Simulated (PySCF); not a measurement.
Unknowns

Level of theory: σ from GIAO-PBE0/pcSseg-1, GFN2-xTB geometry, in PySCF (in vacuum, single conformer, non-relativistic, equivalent nuclei averaged).

Shifts are taken against calculated references (same method and geometry level): ¹H (31.72 ppm), ¹³C (186.93 ppm) against TMS. Splittings of carbon signals by F and P are missing where no couplings were computed. Where no couplings were computed, multiplicities follow the n + 1 count of equivalent neighbours, and m marks all less simple cases (inequivalent or close neighbours, rings, F or P nearby). Shifts are as computed. Against solution values, carbons near 30 ppm lie about +3 ppm off and those near 130 ppm about +5 ppm. Of 1309 compounds with measured shifts, 239 miss one by over three times the rms of a fit or turn the order of signals round; such compounds aren't used in these exercises. OH and NH positions are gas-phase values without hydrogen bonding to other molecules.

Task: C9H10Si. ¹H NMR (400 MHz, computed): δ 7.49 (m, 2H), 7.33 (m, 2H), 7.29 (t, 1H), 6.99 (m, 1H), 6.95 (m, 1H), 3.59 (m, 1H), 3.02 (m, 1H), 2.79 (m, 1H). ¹³C{¹H} NMR (computed): δ 152.1 (C), 150.6 (C), 138.0 (CH2), 134.0 (CH), 130.7 (CH), 129.2 (CH), 25.9 (CH). Give a structure.

Result: `C1=CC([C@H]2C(=C)[SiH2]2)=CC=C1`. The formula gives 6 degrees of unsaturation (2 rings in the answer). 7 carbon signals for 9 carbons: some carbons are equivalent by symmetry or fast rotation. Carbon types of the structure: 2 × C, 6 × CH, 1 × CH2, leaving 2 H on heteroatoms. δC 152.1: fully substituted alkene carbon; as expected for a trigonal carbon in a double bond. δC 150.6: substituted aromatic carbon. δC 138.0: terminal =CH2 carbon; as expected for a trigonal carbon in a double bond. δC 134.0, 130.7, 129.2: aromatic CH; the aromatic region.

The shifts were computed for this structure.

Task: C3H5F4NSi. ¹H NMR (400 MHz, computed): δ 6.91 (m, 1H), 6.44 (m, 1H), 5.57 (m, 1H), 1.20 (br s, 2H). ¹³C{¹H} NMR (computed): δ 144.0, 140.5, 134.2. Identify the compound.

Result: SMILES C=C([Si@@H](N)F)C(F)(F)F. The formula gives 1 degree of unsaturation (no ring in the answer). 3 carbon signals for 3 carbons: no two carbons are equivalent. Carbon types of the structure: 2 × C, 1 × CH2, leaving 3 H on heteroatoms. δC 144.0: fully substituted alkene carbon; as expected for a trigonal carbon in a double bond. δC 140.5: terminal =CH2 carbon; the olefinic region. δC 134.2: CF3 carbon; 3 electronegative neighbours deshield it. δH 6.91, 6.44: hydrogen on a terminal =CH2 carbon; attached to an sp2 carbon and in the plane of the double bond.

This is the structure that produced the data.

Task: C6H10O2Si. ¹H NMR (400 MHz, computed): δ 5.33 (s, 2H), 3.13 (s, 2H), 2.02 (s, 3H), 1.81 (s, 3H). ¹³C{¹H} NMR (computed): δ 170.0, 157.9, 128.0, 46.1, 24.2, 16.0. Identify the compound.

Result: SMILES CC1=C(C)[SiH2]OC(=O)C1. The formula gives 3 degrees of unsaturation (1 ring in the answer). 6 carbon signals for 6 carbons: no two carbons are equivalent. Carbon types of the structure: 3 × C, 1 × CH2, 2 × CH3, leaving 2 H on heteroatoms. δC 170.0: carbonyl carbon. δC 157.9, 128.0: fully substituted alkene carbon; the olefinic region. δC 46.1: sp3 CH2 α to a carbonyl; α to the electron-withdrawing carbonyl group. δC 24.2, 16.0: allylic methyl carbon; a saturated carbon with 1 carbon neighbour and no heteroatom attached.

This is the structure that produced the data.

Timing: 3 timed runs behind this (PBE0/pcSseg-1 NMR shielding; inputs of 14 to 20 atoms) needed 40 s to 2.2 min of wall time each, on one thread of various AMD EPYC and Arm Neoverse processors. The hosts were shared with other jobs, which can slow a run.
